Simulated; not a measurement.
The curium ion Cm13+, 83 electrons, occupied as [Xe] 4f14 5d10 5f1 6p2 7p2 (not the ground configuration).

Method: scalar-relativistic Kohn-Sham, AM05, spin-polarised, spherical densities, point nucleus; open shells are filled with parallel spins first (spin-orbit coupling, left out, can overturn this in heavy ions); computed with a radial shooting solver on a logarithmic mesh with Libxc functionals.

Energy parts (eV):
| part | energy |
|---|---|
| total | -847806.67 |
| kinetic | 1018575.37 |
| electron-nucleus | -2145473.49 |
| Hartree | 292312.65 |
| exchange-correlation | -13221.20 |

Orbitals (lengths in bohr, moments of r in powers of bohr):
| orbital | occ. | eigenvalue (eV) | <r> | <r^2> |
|---|---|---|---|---|
| 1s up | 1 | -129148.6 | 0.01278 | 0.0002310 |
| 1s down | 1 | -129148.4 | 0.01278 | 0.0002310 |
| 2s up | 1 | -24756.45 | 0.05365 | 0.003434 |
| 2s down | 1 | -24756.30 | 0.05365 | 0.003434 |
| 2p up | 3 | -20270.22 | 0.05066 | 0.003151 |
| 2p down | 3 | -20270.01 | 0.05066 | 0.003151 |
| 3s up | 1 | -6526.619 | 0.1386 | 0.02202 |
| 3s down | 1 | -6526.256 | 0.1386 | 0.02202 |
| 3p up | 3 | -5295.190 | 0.1439 | 0.02406 |
| 3p down | 3 | -5294.804 | 0.1439 | 0.02406 |
| 3d up | 5 | -4302.318 | 0.1312 | 0.02010 |
| 3d down | 5 | -4301.982 | 0.1312 | 0.02010 |
| 4s up | 1 | -1889.985 | 0.2985 | 0.1005 |
| 4s down | 1 | -1889.607 | 0.2985 | 0.1005 |
| 4p up | 3 | -1488.298 | 0.3236 | 0.1188 |
| 4p down | 3 | -1487.912 | 0.3236 | 0.1188 |
| 4d up | 5 | -1110.750 | 0.3347 | 0.1287 |
| 4d down | 5 | -1110.329 | 0.3346 | 0.1287 |
| 4f up | 7 | -719.7557 | 0.3263 | 0.1240 |
| 4f down | 7 | -719.2733 | 0.3262 | 0.1239 |
| 5s up | 1 | -617.2137 | 0.6068 | 0.4110 |
| 5s down | 1 | -616.0307 | 0.6063 | 0.4103 |
| 5p up | 3 | -487.5138 | 0.6797 | 0.5170 |
| 5p down | 3 | -486.1010 | 0.6783 | 0.5148 |
| 5d up | 5 | -356.6546 | 0.7685 | 0.6656 |
| 5d down | 5 | -354.7575 | 0.7650 | 0.6591 |
| 5f up | 1 | -229.3028 | 0.9247 | 0.9745 |
| 5f down | 0 | -226.3763 | 0.9152 | 0.9550 |
| 6p up | 2 | -220.1872 | 1.309 | 1.902 |
| 6p down | 0 | -215.1531 | 1.309 | 1.902 |
| 7p up | 2 | -127.7138 | 2.184 | 5.277 |

The highest occupied level is 7p up at -127.71 eV. The configuration is held as typed, so some empty levels lie below it. The density falls to 0.001 e/bohr^3 at r = 3.46 bohr. Spin moment in Bohr magnetons: 5. Summed over all electrons, <r^2> = 30.23 bohr^2, which gives a Langevin (diamagnetic) susceptibility term of -23.9 x 10^-6 cm^3/mol.

The calculation behind this took 0.39 s of wall time on one thread (processor not recorded).
